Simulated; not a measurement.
# Nudged elastic band run: CH₄AlF₃

input.yaml

```yaml
crystal:
  periodic: [false, false, false]
  atoms:
    - { symbol: Al, position_ang: [-0.015963, -0.073771, 0.329679] }
    - { symbol: C, position_ang: [0.029351, 0.297903, 2.244255] }
    - { symbol: H, position_ang: [-0.900664, 0.016105, 2.74861] }
    - { symbol: H, position_ang: [0.857891, -0.207539, 2.751078] }
    - { symbol: H, position_ang: [0.165621, 1.368962, 2.423659] }
    - { symbol: F, position_ang: [1.391041, -0.118663, -0.540118] }
    - { symbol: F, position_ang: [-1.391671, 0.219294, -0.541755] }
    - { symbol: F, position_ang: [-0.263518, -2.112493, 0.435538] }
    - { symbol: H, position_ang: [-0.302488, -2.549498, 1.234255] }
basis:
  gaussian: { orbitals: def2-SVP }
hamiltonian:
  xc: hf
neb:
  order_check: false
  images: 5
  f_tol: 0.05
  max_iterations: 60
  initial_path: linear
  final_atoms:
    - { symbol: Al, position_ang: [-0.05913558, -0.54941465, -0.1864356] }
    - { symbol: C, position_ang: [-0.04321382, -0.17978879, 2.43671372] }
    - { symbol: H, position_ang: [-0.9810734, 0.30566024, 2.69191941] }
    - { symbol: H, position_ang: [0.56141792, -0.3529385, 3.32416011] }
    - { symbol: H, position_ang: [0.54300431, 0.47708695, 1.78665009] }
    - { symbol: F, position_ang: [1.28337069, 0.32767631, -0.5250125] }
    - { symbol: F, position_ang: [-1.5282699, 0.16469265, -0.27923394] }
    - { symbol: F, position_ang: [0.04225255, -2.18510465, -0.17429725] }
    - { symbol: H, position_ang: [-0.24875278, -1.16756956, 2.01073696] }
```

Run as:

```bash
$ dft run input.yaml --threads 1 --pin off --max-ram 2048MiB --backend cpu --events-out ev --progress --plain --runs-dir out
```

Output, in part (warnings, iteration lines, the closing report on the highest movable image, with atoms numbered from 0):

```
NEB end point (image 0): max|allowed force component| = 1.538e-2 eV/Å (the criterion of neb.relax_end_points is 1.000e-2)
NEB end point (image 6): max|allowed force component| = 1.829e-2 eV/Å (the criterion of neb.relax_end_points is 1.000e-2)
NEB iter   1: max|band force component| = 7.408e0 eV/Å  barrier→ = 3.7360 eV  barrier← = 5.1926 eV  Δτ_max = 0.2000 Å  (244 SCF iters)
NEB iter   2: max|band force component| = 3.594e0 eV/Å  barrier→ = 1.7630 eV  barrier← = 3.2195 eV  Δτ_max = 0.2000 Å  (157 SCF iters)
NEB iter   3: max|band force component| = 1.627e1 eV/Å  barrier→ = 1.4747 eV  barrier← = 2.9312 eV  Δτ_max = 0.1037 Å  (159 SCF iters)
NEB iter   4: max|band force component| = 1.949e0 eV/Å  barrier→ = 0.8846 eV  barrier← = 2.3411 eV  Δτ_max = 0.2000 Å  (153 SCF iters)
NEB iter   5: max|band force component| = 1.218e0 eV/Å  barrier→ = 0.9889 eV  barrier← = 2.4454 eV  Δτ_max = 0.1950 Å  (153 SCF iters)
NEB iter   6: max|band force component| = 7.980e-1 eV/Å  barrier→ = 0.8486 eV  barrier← = 2.3052 eV  Δτ_max = 0.1782 Å  (155 SCF iters)
NEB iter   7: max|band force component| = 1.201e0 eV/Å  barrier→ = 0.7269 eV  barrier← = 2.1834 eV  CI = image 3  Δτ_max = 0.1489 Å  (155 SCF iters)
NEB iter   8: max|band force component| = 2.894e-1 eV/Å  barrier→ = 0.8341 eV  barrier← = 2.2906 eV  CI = image 3  Δτ_max = 0.0377 Å  (157 SCF iters)
NEB iter   9: max|band force component| = 1.607e-1 eV/Å  barrier→ = 0.8236 eV  barrier← = 2.2802 eV  CI = image 3  Δτ_max = 0.1381 Å  (161 SCF iters)
NEB iter  10: max|band force component| = 1.464e0 eV/Å  barrier→ = 0.8198 eV  barrier← = 2.2763 eV  CI = image 3  Δτ_max = 0.0709 Å  (159 SCF iters)
NEB iter  11: max|band force component| = 7.321e-2 eV/Å  barrier→ = 0.8188 eV  barrier← = 2.2754 eV  CI = image 3  Δτ_max = 0.0738 Å  (161 SCF iters)
NEB iter  12: max|band force component| = 1.005e-1 eV/Å  barrier→ = 0.8154 eV  barrier← = 2.2719 eV  CI = image 3  Δτ_max = 0.0369 Å  (156 SCF iters)
NEB iter  13: max|band force component| = 1.921e-1 eV/Å  barrier→ = 0.8129 eV  barrier← = 2.2695 eV  CI = image 3  Δτ_max = 0.0185 Å  (156 SCF iters)
NEB iter  14: max|band force component| = 5.457e-2 eV/Å  barrier→ = 0.8117 eV  barrier← = 2.2682 eV  CI = image 3  Δτ_max = 0.0370 Å  (159 SCF iters)
NEB iter  15: max|band force component| = 4.013e-2 eV/Å  barrier→ = 0.8090 eV  barrier← = 2.2655 eV  CI = image 3  Δτ_max = 0.0369 Å  (155 SCF iters)
NEB iter  16: max|band force component| = 2.055e-1 eV/Å  barrier→ = 0.8063 eV  barrier← = 2.2628 eV  CI = image 3  Δτ_max = 0.0739 Å  (33 SCF iters)
NEB iter  17: max|band force component| = 2.550e-1 eV/Å  barrier→ = 0.8005 eV  barrier← = 2.2570 eV  CI = image 3  Δτ_max = 0.1481 Å  (155 SCF iters)
NEB iter  18: max|band force component| = 2.947e-1 eV/Å  barrier→ = 0.7905 eV  barrier← = 2.2470 eV  CI = image 3  Δτ_max = 0.1604 Å  (153 SCF iters)
NEB iter  19: max|band force component| = 1.504e-1 eV/Å  barrier→ = 0.7846 eV  barrier← = 2.2412 eV  CI = image 3  Δτ_max = 0.0988 Å  (154 SCF iters)
NEB iter  20: max|band force component| = 8.150e-2 eV/Å  barrier→ = 0.7826 eV  barrier← = 2.2391 eV  CI = image 3  Δτ_max = 0.1984 Å  (155 SCF iters)
NEB iter  21: max|band force component| = 1.235e0 eV/Å  barrier→ = 0.7818 eV  barrier← = 2.2384 eV  CI = image 3  Δτ_max = 0.1012 Å  (158 SCF iters)
NEB iter  22: max|band force component| = 2.526e-1 eV/Å  barrier→ = 0.7814 eV  barrier← = 2.2379 eV  CI = image 3  Δτ_max = 0.0751 Å  (157 SCF iters)
NEB iter  23: max|band force component| = 5.907e-2 eV/Å  barrier→ = 0.7813 eV  barrier← = 2.2379 eV  CI = image 3  Δτ_max = 0.0380 Å  (150 SCF iters)
NEB iter  24: max|band force component| = 5.794e-2 eV/Å  barrier→ = 0.7813 eV  barrier← = 2.2379 eV  CI = image 3  Δτ_max = 0.1051 Å  (149 SCF iters)
NEB iter  25: max|band force component| = 3.257e-2 eV/Å  barrier→ = 0.7813 eV  barrier← = 2.2378 eV  CI = image 3  Δτ_max = 0.0000 Å  (360 SCF iters)
Total energy: -15788.92714222 eV, -580.2323703572 hartree
Atom 0 at    -0.152003    -0.116201     0.164328 Å, force     0.001533     0.001333    -0.001458 eV/Å
Atom 1 at    -0.006775    -0.198079     2.231244 Å, force    -0.000094     0.000961     0.000202 eV/Å
Atom 2 at    -0.959728     0.239925     2.537836 Å, force     0.000164    -0.000306     0.000001 eV/Å
Atom 3 at     0.161608    -1.027866     2.931379 Å, force     0.000460    -0.000510    -0.000104 eV/Å
Atom 4 at     0.806666     0.504902     2.426249 Å, force    -0.000117    -0.000129    -0.000060 eV/Å
Atom 5 at     1.125957     0.596158    -0.583824 Å, force     0.000175     0.000382     0.000589 eV/Å
Atom 6 at    -1.666399     0.174109    -0.403717 Å, force    -0.000318    -0.001341     0.000424 eV/Å
Atom 7 at     0.135161    -1.909955     0.394247 Å, force    -0.001120    -0.000657    -0.000321 eV/Å
Atom 8 at     0.125112    -1.422693     1.387459 Å, force    -0.000683     0.000267     0.000728 eV/Å
Dipole moment:     0.074633    -0.195576     0.707427 e Å
```

The forces met the threshold. The band force fell under the threshold earlier too, but the program's further tests of the path sent the band on. Neighbouring images differ by up to 1.8 eV, so the band resolves the path poorly. Another band between the same ends (5 images) ends at a top of the same energy, where a vibrational analysis finds 1 clearly imaginary mode. The orbitals stay closed-shell, which can raise the energy where a bond breaks towards radicals; this wasn't checked here.

Final band (atoms are numbered from 1 in the order of the input):

```csv
image,path coordinate (Å),energy (kcal/mol),Al1–C2 (Å),F8–H9 (Å),C2–H9 (Å)
0,0.00,0.0,1.95,0.91,3.04
1,0.96,0.3,1.95,0.91,3.08
2,1.91,2.3,1.97,0.91,2.49
3,2.87,18.0,2.07,1.11,1.49
4,3.57,-23.8,2.41,1.79,1.11
5,4.27,-33.1,2.68,2.36,1.10
6,4.98,-33.6,2.65,2.43,1.10
```

Time of the run: 3.4 min on 1 thread of Arm Neoverse V1, on a shared host, peak memory 0.17 GiB.
